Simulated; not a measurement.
Ideal-gas functions of `[ZnH][SiH]1N[SiH2]1` at 600 K and 1 bar, from a frequency run at PBE0-D4/def2-TZVP.

Molar mass 140.61 g/mol, point group C1 (symmetry number 1), electronic degeneracy 1, moments of inertia 59.474, 443.807, 458.839 u Å². Harmonic wavenumbers (cm⁻¹, unscaled): 79, 128, 241, 306, 418, 424, 478, 503, 562, 652, 661, 764, 777, 904, 963, 994, 1850, 2143, 2200, 2208, 3658.

Use S(trans) = R[1.5 ln M + 2.5 ln T − 1.1517]; rotational temperatures θ = 24.2544 K / I; S(rot) = R[ln(√π/σ · √(T³/θAθBθC)) + 1.5]; for each mode x = 1.438777 ν̃/T, S = R[x/(eˣ − 1) − ln(1 − e⁻ˣ)] and H = RT x/(eˣ − 1); 1 cm⁻¹ = 0.0119627 kJ/mol; R = 8.31446 J/(mol·K).

Problem. By hand: the entropy, in J/(mol·K).

Solution. Translation 185.1. Rotation: θ = 0.4078, 0.0547, 0.0529 K, giving 125.0. Vibration, mode by mode: 22.16, 18.17, 12.99, 11.07, 8.63, 8.53, 7.62, 7.24, 6.44, 5.40, 5.30, 4.35, 4.25, 3.34, 2.99, 2.82, 0.54, 0.30, 0.27, 0.26, 0.01, in all 132.7. Electronic 0.0. Sum 442.8 J/(mol·K).

Problem. By hand: H − E and G − E in kJ/mol, counted from the electronic energy.

Solution. Zero-point energy ½ × 20913 × 0.0119627 = 125.1; thermal vibration 41.3; translation, rotation and pV give 4 RT = 20.0. H − E = 186.4 kJ/mol, and G − E = 186.4 − 600 × 442.8/1000 = -79.3 kJ/mol.

Vibration gives 30 % of the entropy, 40.3 J/(mol·K) of it from the modes under 150 cm⁻¹: soft modes count most, and the harmonic formula is weakest for them. The sum counts one conformer and one mirror image; others add a mixing term.

Wall times of runs on this molecule (9 atoms): PBE0-D4/def2-TZVP relaxation, 48 s; PBE0-D4/def2-TZVP vibrational analysis, 2.2 min. They ran on 4 threads of Arm Neoverse V1. The hosts were shared with other jobs. The program was a development build.
